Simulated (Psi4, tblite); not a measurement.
Interaction energy of C3H6O ··· H6Si2 (SMILES CC(C)=O and [SiH3][SiH3]), singlet. Monomers: optimised at B3LYP-D3(BJ) (def2-TZVP), held rigid. Orientation: lowest of the rigid-body minima from ten starts at GFN2-xTB. The monomers approach along the line of their centres of mass (distance R); nothing else relaxes.

Levels: GFN2-xTB (tblite); SAPT0/jun-cc-pVDZ, frozen core (Psi4).

Interaction energies in kJ/mol:

| R / Å | GFN2-xTB |
|---|---|
| 3.45 | 3.26 |
| 3.59 | -5.50 |
| 3.81 | -11.75 |
| 4.02 | -12.96 |
| 4.20 | -12.30 |
| 4.39 | -10.92 |
| 4.70 | -8.35 |
| 5.00 | -6.25 |
| 5.54 | -3.70 |
| 6.18 | -2.03 |
| 7.23 | -0.84 |
| 8.50 | -0.36 |

### Question
Predict the corresponding SAPT0/jun-cc-pVDZ column.

### Answer
3.45: 24.51; 3.59: 10.47; 3.81: -2.32; 4.02: -7.78; 4.20: -9.44; 4.39: -9.54; 4.70: -8.12; 5.00: -6.31; 5.54: -3.69; 6.18: -1.94; 7.23: -0.76; 8.50: -0.30 (kJ/mol).
